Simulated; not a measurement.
Harmonic frequencies (cm⁻¹) at PBE0-D4/def2-TZVP from the program: 84, 146, 155, 219, 231, 360, 465, 523, 573, 681, 705, 803, 856, 1016, 1018, 1040, 1287, 1437, 1670, 2249, 2704, 3134, 3148, 3222.

Each molecule was computed in one conformer, which needn't be the lowest.

Which molecule is it?
A. `C=C[SiH](S)Cl`
B. `[CH3][AlH][CH](F)F`
C. `C=C(Cl)[SiH2]S`
D. `C=[C]([GaH2])[GaH][F]`

A.

Wall times of runs on species here: PBE0-D4/def2-TZVP vibrational analysis (4 runs), 59 s to 3.1 min each. They ran on 2 to 4 threads of various AMD EPYC and Arm Neoverse processors, plus one NVIDIA H100 GPU for one of the runs. Shared hosts and GPUs; development build.
